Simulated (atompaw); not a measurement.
# How hard is this Bk (Z = 97) PAW (atompaw) potential?

| Item | Value |
| --- | --- |
| Element | Bk |
| Generator | atompaw 4.2.0.5 |
| Type | PAW |
| Functional | LDA (PW92) |
| Relativity | scalar-relativistic |
| Frozen core | [Xe] 4f14 5d10 6s2 |
| Valence charge | 17 |
| Reference configuration | 5f9 6p6 6d0 7s1.75 7p0 (charge +0.25) |
| Partial waves | 7s (bound): rc 2.80 bohr; 7s channel at 0.55 Ry: rc 2.80 bohr; 6p (bound): rc 1.85 bohr; 7p (bound, empty): rc 2.50 bohr; 6d (bound, empty): rc 3.00 bohr; 6d channel at 1.55 Ry: rc 3.00 bohr; 5f (bound): rc 1.25 bohr; 5f channel at 3.2 Ry: rc 1.25 bohr |
| Local potential | ultrasoft scheme with l = 4 at 0.5 Ry, radius 2.15 bohr |
| Core correction | smooth core density matched at 2.10 bohr |
| Augmentation charge | sinc compensation charge, radius 2.30 bohr; PAW radius 3.00 bohr; waves and projectors: custom rrkj gramschmidtortho |

The pseudo-atom Hamiltonian at the reference potential is diagonalised in spherical Bessel functions j_l(qr) that vanish at 20 bohr, with q² up to the cutoff. All-electron valence levels (Ry): 7s -0.3987, 6p -1.8728, 7p -0.1428, 6d -0.1771, 5f -0.3878.

Q: How do the lowest levels (Ry) of each channel move with the cutoff, and are there ghosts?

A:

```
cutoff (Ry)     s #1     s #2     p #1     p #2     d #1     f #1  Σ f·Δε (mRy)
          8  -4.6895  -0.3985  -1.8047  -0.1254  -0.1747   0.0618        4455.4
         15  -5.3224  -0.3987  -1.8649  -0.1406  -0.1770   0.0617        4093.4
         21  -5.4649  -0.3987  -1.8718  -0.1427  -0.1771   0.0617        4051.7
         30  -5.4788  -0.3987  -1.8726  -0.1428  -0.1771   0.0616        4046.0
         45  -5.4809  -0.3987  -1.8727  -0.1428  -0.1771   0.0599        4030.0
         60  -5.4809  -0.3987  -1.8728  -0.1428  -0.1771  -0.2571        1177.1
         80  -5.4809  -0.3987  -1.8728  -0.1428  -0.1771  -0.3824          49.4
        100  -5.4809  -0.3987  -1.8728  -0.1428  -0.1771  -0.3861          16.3
        140  -5.4809  -0.3987  -1.8728  -0.1428  -0.1771  -0.3876           2.7
        200  -5.4809  -0.3987  -1.8728  -0.1428  -0.1771  -0.3878           0.7
        260  -5.4809  -0.3987  -1.8728  -0.1428  -0.1771  -0.3878           0.3
        400  -5.4809  -0.3987  -1.8728  -0.1428  -0.1771  -0.3879           0.0
```

Result: ghost state, extra bound levels that the all-electron valence spectrum of the same l lacks: s at -74.6 eV (a true bound ghost makes a file unfit for plane-wave use); 10 mRy is reached at 120 Ry and 1 mRy at 200 Ry.

The atompaw run behind this took 15 s of wall time on one thread (processor not recorded).
